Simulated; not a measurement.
## Ligand exchange: C2H2ClF + SnH3Cl → C2H3F + SnH2Cl2

Species: C2H2ClF (1-chloro-2-fluoroethylene) `F/C=C/Cl`, singlet; SnH3Cl `[Cl][SnH3]`, singlet; C2H3F `C=CF`, singlet; SnH2Cl2 `[Cl][SnH2][Cl]`, singlet. The partners trade Cl for H: C–Cl and Sn–H bonds give way to C–H and Sn–Cl.

Shapes, held fixed at every level: PBE0-D4/def2-TZVP. Programs: an electronic-structure code. The zero-point and thermal change to 298 K, harmonic and unscaled (PBE0-D4/def2-TZVP), is +9.3 kJ/mol.

**Question.** Estimate ΔH(298 K) of this reaction.

**Answer.** The highest level, CCSD(T)/def2-TZVPP, gives ΔH(298 K) = -149.9 kJ/mol; the levels span -168.8 to -132.9. The column of differences is taken from that level and isn't an error. No measured value is set beside it here. For atoms past krypton def2 sets carry core potentials with scalar relativity. Correlated rows may include outer-core shells of Sn, which these sets cover unevenly.

```
             level                   kind  ΔH(298 K) (kJ/mol)  less CCSD(T)/def2-TZVPP
       HF/def2-SVP           Hartree–Fock              -168.8                    -18.9
  SPW92/def2-TZVPP                    LDA              -132.9                    +17.0
 PBE-D4/def2-TZVPP                    GGA              -143.8                     +6.1
PBE0-D4/def2-TZVPP          global hybrid              -148.8                     +1.1
     CCSD/def2-SVP  coupled cluster or CI              -151.3                     -1.4
   CCSD/def2-TZVPP  coupled cluster or CI              -152.1                     -2.2
CCSD(T)/def2-TZVPP  coupled cluster or CI              -149.9                      0.0
```

Timing: 24 timed runs behind this (inputs of 5 to 6 atoms) needed 0.55 to 45 s of wall time each (median 1.4 s), on 2 threads (processor not recorded). Of these: CCSD(T)/def2-SVP single point (4 runs), 0.65 to 1.5 s each; PBE-D4/def2-TZVPP single point (4 runs), 1.1 to 1.6 s each; PBE0-D4/def2-TZVPP single point (4 runs), 1.1 to 2.1 s each; CCSD(T)/def2-TZVPP single point (4 runs), 5.5 to 25 s each; PBE0-D4/def2-TZVP vibrational analysis (4 runs), 15 to 45 s each. This isn't a like-for-like benchmark. The program was a development build.
